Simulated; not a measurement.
Steps of a relaxation of C₂H₄ClNSi (`NC1=C[SiH]1Cl`) with RKS PBE0-D4/def2-TZVP.

```sh
$ dft run in.yaml --threads 4 --pin off --events-out ev --progress --plain --max-ram 10444MiB
```

```yaml
crystal:
  periodic: [false, false, false]
  atoms:
    - {symbol: N, position_ang: [0.284379, 0.781635, 1.516370]}
    - {symbol: C, position_ang: [0.025254, 0.077758, 0.395373]}
    - {symbol: C, position_ang: [-0.956553, -0.752329, -0.097061]}
    - {symbol: Si, position_ang: [0.355907, -0.516329, -1.298997]}
    - {symbol: Cl, position_ang: [0.194833, 0.742976, -2.965476]}
    - {symbol: H, position_ang: [1.100472, 1.386694, 1.570130]}
    - {symbol: H, position_ang: [-0.415022, 0.872958, 2.255373]}
    - {symbol: H, position_ang: [-1.924360, -1.136674, 0.257688]}
    - {symbol: H, position_ang: [1.423389, -1.502989, -1.650500]}
basis:
  gaussian: {orbitals: def2-TZVP}
hamiltonian: {xc: pbe0, dispersion: d4}
relax: {f_tol: 0.005, max_steps: 150}
```

Positions (Å) and forces (eV/Å) along the path, 8 of 8 steps:

```xyz
9
step=1 energy=-24019.7678 eV
N     0.284    0.782    1.516   -0.058    0.162    0.171
C     0.025    0.078    0.395   -0.347   -0.384   -0.466
C    -0.957   -0.752   -0.097    0.505    0.367    0.074
Si    0.356   -0.516   -1.299   -0.338    0.226    0.455
Cl    0.195    0.743   -2.965    0.049   -0.359    0.466
H     1.100    1.387    1.570   -0.559   -0.417   -0.077
H    -0.415    0.873    2.255    0.459   -0.066   -0.518
H    -1.924   -1.137    0.258    0.544    0.234   -0.162
H     1.423   -1.503   -1.651   -0.256    0.238    0.057
9
step=2 energy=-24019.8208 eV
N     0.283    0.772    1.509   -0.026    0.051    0.092
C     0.027    0.076    0.391   -0.084   -0.191   -0.327
C    -0.947   -0.745   -0.096    0.264    0.132   -0.078
Si    0.354   -0.512   -1.290   -0.219    0.073    0.384
Cl    0.196    0.728   -2.934    0.001   -0.054    0.082
H     1.084    1.377    1.559   -0.130   -0.099   -0.028
H    -0.414    0.866    2.234    0.109   -0.023   -0.131
H    -1.903   -1.121    0.259    0.150    0.069   -0.027
H     1.407   -1.489   -1.648   -0.063    0.042    0.034
9
step=3 energy=-24019.8279 eV
N     0.283    0.767    1.504   -0.003   -0.001    0.038
C     0.030    0.075    0.385    0.035    0.009   -0.045
C    -0.941   -0.741   -0.100   -0.013   -0.026   -0.038
Si    0.353   -0.509   -1.283   -0.022    0.004    0.054
Cl    0.192    0.730   -2.920    0.007    0.005   -0.017
H     1.078    1.376    1.552    0.010    0.009   -0.007
H    -0.413    0.860    2.223   -0.014   -0.003    0.003
H    -1.891   -1.115    0.257   -0.006    0.005    0.024
H     1.398   -1.489   -1.635    0.007   -0.003   -0.011
9
step=4 energy=-24019.8281 eV
N     0.283    0.766    1.505   -0.002   -0.006    0.023
C     0.030    0.075    0.384    0.019    0.017   -0.015
C    -0.941   -0.741   -0.100   -0.015   -0.017   -0.022
Si    0.352   -0.508   -1.283    0.002   -0.002    0.009
Cl    0.195    0.729   -2.922   -0.001    0.002   -0.003
H     1.076    1.377    1.552    0.002    0.004   -0.005
H    -0.414    0.859    2.223   -0.007   -0.002   -0.002
H    -1.890   -1.114    0.260    0.001    0.006    0.016
H     1.397   -1.489   -1.638    0.001   -0.002   -0.002
9
step=5 energy=-24019.8282 eV
N     0.284    0.764    1.506    0.005   -0.008    0.006
C     0.032    0.076    0.384   -0.005    0.010    0.005
C    -0.940   -0.741   -0.100   -0.002   -0.002   -0.002
Si    0.352   -0.508   -1.283    0.009   -0.004   -0.016
Cl    0.196    0.729   -2.923   -0.002   -0.002    0.006
H     1.074    1.379    1.553   -0.003    0.002   -0.001
H    -0.417    0.857    2.222   -0.002    0.001   -0.004
H    -1.889   -1.113    0.265    0.002    0.004    0.004
H     1.396   -1.490   -1.640   -0.002    0.000    0.002
9
step=6 energy=-24019.8282 eV
N     0.285    0.762    1.507    0.008   -0.007    0.001
C     0.033    0.076    0.383   -0.010    0.003    0.002
C    -0.940   -0.740   -0.100    0.003    0.003    0.006
Si    0.352   -0.508   -1.284    0.006   -0.002   -0.010
Cl    0.197    0.729   -2.923   -0.001   -0.001    0.003
H     1.072    1.380    1.553   -0.003    0.002    0.000
H    -0.419    0.857    2.220   -0.001    0.002   -0.002
H    -1.888   -1.111    0.267    0.000    0.000   -0.003
H     1.395   -1.491   -1.641   -0.002    0.000    0.002
9
step=7 energy=-24019.8283 eV
N     0.290    0.755    1.511   -0.009    0.000    0.009
C     0.035    0.074    0.384    0.002   -0.015   -0.011
C    -0.939   -0.740   -0.099   -0.002    0.011   -0.001
Si    0.353   -0.509   -1.283    0.004   -0.002   -0.001
Cl    0.196    0.731   -2.921    0.001    0.000    0.001
H     1.069    1.384    1.551   -0.002    0.003   -0.001
H    -0.421    0.860    2.216    0.006    0.006    0.004
H    -1.888   -1.109    0.267    0.002   -0.004    0.002
H     1.395   -1.492   -1.642   -0.002    0.001   -0.001
9
step=8 energy=-24019.8283 eV
N     0.291    0.752    1.513   -0.001    0.000    0.003
C     0.035    0.073    0.385   -0.002    0.001   -0.004
C    -0.939   -0.739   -0.100    0.002   -0.002    0.002
Si    0.353   -0.509   -1.283   -0.002    0.000    0.002
Cl    0.197    0.732   -2.920    0.001    0.001    0.000
H     1.067    1.386    1.549    0.000   -0.001   -0.002
H    -0.421    0.861    2.215    0.001    0.001    0.000
H    -1.888   -1.110    0.267    0.000    0.000    0.000
H     1.393   -1.493   -1.643    0.000    0.000   -0.001
```

Hardware: 4 threads of an Intel Xeon Platinum 8488C on a shared host. Wall time 24 s, peak host memory 0.5 GiB.
